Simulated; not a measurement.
Reactions of C2H8GeO2 (`C[CH2][GeH]([OH])[OH]`).

Gas-phase electronic energies from the program, PBE0-D4/def2-TZVP geometries. CCSD(T)/CBS adds triple-zeta CCSD(T) − MP2 to the extrapolated MP2 energy (def2 sets, frozen cores). This one scheme is used for every species, atoms too. DFT in def2-TZVPP. Open shells (•) are unrestricted, without spin–orbit coupling. Spin–orbit coupling would lower the free atoms: a little for C, O; clearly for Ge. For Ge outer-core shells are correlated without core-valence functions, so the limit isn't a true one: a few kJ/mol of doubt a bond, and 10 to 20 or more in all where bonds break to atoms. Scalar relativity is left out up to krypton. Each species was taken in one conformer, which may not be the lowest.

| reaction | ωB97X-V (kJ/mol) | PBE-D4 (kJ/mol) | HF/CBS(def2) (kJ/mol) | CCSD(T)/CBS(def2) (kJ/mol) |
| --- | --- | --- | --- | --- |
| `C[CH2][GeH]([OH])[OH]` + `O[SiH3]` → `[OH][GeH]([OH])[O][SiH3]` + `CC` | -78 | -68 | -100 | -73 |
| `C[CH2][GeH]([OH])[OH]` → `CCO` + `[OH][GeH]` | 221 | 199 | 201 | 223 |
| `C[CH2][GeH]([OH])[OH]` → `[OH][GeH2][OH]` + `C=C` | 153 | 149 | 109 | 145 |
| `C[CH2][GeH]([OH])[OH]` → `CC` + `[OH][Ge][OH]` | 34 | 12 | 19 | 31 |
| `C[CH2][GeH]([OH])[OH]` + HCl → `[OH][GeH]([OH])[Cl]` + `CC` | -100 | -98 | -118 | -91 |
| `C[CH2][GeH]([OH])[OH]` + `CO[SiH](N)[SiH3]` → `C[O][GeH]([OH])[OH]` + `CC[SiH](N)[SiH3]` | 52 | 52 | 52 | 56 |
| `C[CH2][GeH]([OH])[OH]` → 2 C• + Ge• + 8 H• + 2 O• | 4791 | 4842 | 3454 | 4806 |
| `C[CH2][GeH]([OH])[OH]` + `ClCCl` → `[OH][GeH]([OH])[Cl]` + `CCCCl` | -141 | -133 | -158 | -136 |
| `C[CH2][GeH]([OH])[OH]` + `C#CCCF` → `[OH][GeH]([OH])[CH2]F` + `C#CCCC` | 23 | 21 | 23 | 25 |
| `C[CH2][GeH]([OH])[OH]` + `CNC` → `CCN(C)C` + `[OH][GeH2][OH]` | 45 | 47 | 48 | 50 |

Largest T1 diagnostic: 0.016, for `[OH][GeH]`.

Wall times of runs on species here (2 to 16 atoms): PBE-D4/def2-TZVPP single point (21 runs), 0.25 to 9.5 s each on 2 to 4 threads, plus one NVIDIA H100 GPU for 3 of the runs; PBE0-D4/def2-TZVP vibrational analysis (17 runs), 1.5 s to 3.4 min each on 2 to 4 threads, plus one NVIDIA H100 GPU for 2 of the runs. They ran on various AMD EPYC and Arm Neoverse processors (where recorded). Some hosts and some GPUs were shared, and the program was a development build.
